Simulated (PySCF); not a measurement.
**Calculated NMR parameters of CN(C)C1=C(F)N(C)CC1**

```yaml
Formula: C7H13FN2
SMILES: CN(C)C1=C(F)N(C)CC1
InChI: InChI=1S/C7H13FN2/c1-9(2)6-4-5-10(3)7(6)8/h4-5H2,1-3H3
Point_group_of_the_computed_structure: C1
Degrees_of_unsaturation: 2
Carbon_signals: 6
Proton_signals: 4
```

Mapped SMILES: `[CH3:1][N:2]([CH3:3])[C:4]1=[C:5]([F:6])[N:7]([CH3:8])[CH2:9][CH2:10]1` (H(Xn): hydrogen on atom n).

[PySCF 2.14: geometry from GFN2-xTB; shieldings: GIAO PBE0/pcSseg-1; single conformer; gas phase; non-relativistic; equivalent nuclei averaged]

Scale: TMS for $^{1}$H and $^{13}$C; $^{19}$F against CFCl3; $^{15}$N against NH3 (reference shieldings calculated alike).

| carbon | δC, type | δH (multiplicity) | HMBC from (2–3 bonds) | span of the C tensor (ppm) |
| --- | --- | --- | --- | --- |
| C1/C3 | 43.5, CH3 | 2.59 (s) | H(C1)/H(C3) | 62 |
| C4 | 106.1, C | – | H(C9), H(C1)/H(C3), H(C10) | 107 |
| C5 | 153.7, C | – | H(C9), H(C10), H(C8) | 96 |
| C8 | 39.6, CH3 | 2.40 (s) | H(C9) | 70 |
| C9 | 52.1, CH2 | 2.92 (m) | H(C10), H(C8) | 61 |
| C10 | 31.2, CH2 | 2.54 (m) | H(C9) | 33 |

Other nuclei:
```csv
atoms,nucleus,environment,δ (ppm),σ (ppm)
F6,$^{19}$F,vinylic fluorine,-162.4,333.3
N7,$^{15}$N,enamine nitrogen,74.0,193.8
N2,$^{15}$N,enamine nitrogen,55.6,212.1
```

- Carbon types of the structure: 2 × C, 2 × CH2, 3 × CH3, which accounts for all hydrogens.
- δC 153.7, 106.1: alkene carbon bearing nitrogen.
- δC 43.5, 39.6: methyl carbon bonded to N; the inductive effect lowers its shielding.
- δC 31.2: allylic sp3 CH2; a saturated carbon with 2 carbon neighbours and no heteroatom attached.
- δH 2.92: hydrogen on an sp3 CH2 bonded to N; its carbon carries N, hence the downfield position.
- δH 2.59, 2.40: hydrogen on a methyl carbon bonded to N; its carbon carries N, an electronegative neighbour.

Splittings by $^{19}$F in the carbon and heteronuclear signals aren't shown, as no couplings were computed. Shifts are as computed. Against solution values, carbons near 30 ppm lie about +3 ppm off and those near 130 ppm about +5 ppm. Of 1211 compounds with measured shifts, 218 miss one by over three times the rms of a fit or turn the order of signals round; such compounds aren't used in these exercises. Unscaled 19F shifts against computed CFCl3 carry errors that often reach 10 to 50 ppm. Experimental scales use liquid or dissolved standards, which lie at an offset from isolated NH3 (liquid NH3: subtract about 20 ppm). No couplings were computed; multiplicities are counted from neighbouring protons, with m where these are inequivalent, close in shift, in a saturated or five-membered ring or joined by F or P, and br s for small geminal =CH2 splittings.

Time and hardware: the PBE0/pcSseg-1 NMR shielding run behind this (23 atoms in its input) took 54 s (wall time) on one thread of Arm Neoverse V2, with a peak memory of 1.1 GiB. The host was shared with other jobs.
